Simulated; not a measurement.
Reactions of CH$_{8}$BNSi, SMILES `C[SiH2]BN`.

Calculated with an electronic-structure code (gas phase, PBE0-D4/def2-TZVP geometries, no zero-point term in ΔE). CCSD(T)/CBS adds triple-zeta CCSD(T) − MP2 to the extrapolated MP2 energy (def2 sets, frozen cores). This one scheme is used for every species. For As outer-core shells are correlated without core-valence functions, which leaves a few kJ/mol of doubt a bond. Scalar relativity is left out up to krypton. One conformer a species, not always the lowest.

**Question.** Order these by ΔE at CCSD(T)/CBS, lowest first. (Best estimate.)
A. `C[SiH2]BN` + `C=C(F)F` → `C[SiH2]C=C(F)F` + `BN`
B. `C[SiH2]BN` + `CC(C)[SiH](F)F` → `CC(C)BN` + `C[SiH2][SiH](F)F`
C. `C[SiH2]BN` + `OC[SiH2]F` → `NBOC[SiH2]F` + `C[SiH3]`
D. `C[SiH2]BN` + `O[AsH2]` → `C[SiH2][AsH]O` + `BN`
E. `C[SiH2]BN` + NH₃ → `NBN` + `C[SiH3]`

**Answer.** C (-33.0 kcal/mol), E (-25.8 kcal/mol), D (-11.6 kcal/mol), A (-7.6 kcal/mol), B (+0.3 kcal/mol).

Largest T1 diagnostic: 0.012, for `C[SiH2]BN`.

Wall-clock times of runs on species here: PBE0-D4/def2-TZVP vibrational analysis (11 runs), 7.5 s to 3.7 min each. They ran on 2 to 4 threads of various AMD EPYC and Arm Neoverse processors (where recorded), plus one NVIDIA H100 GPU for one of the runs. Some shared hosts and GPUs; development build.
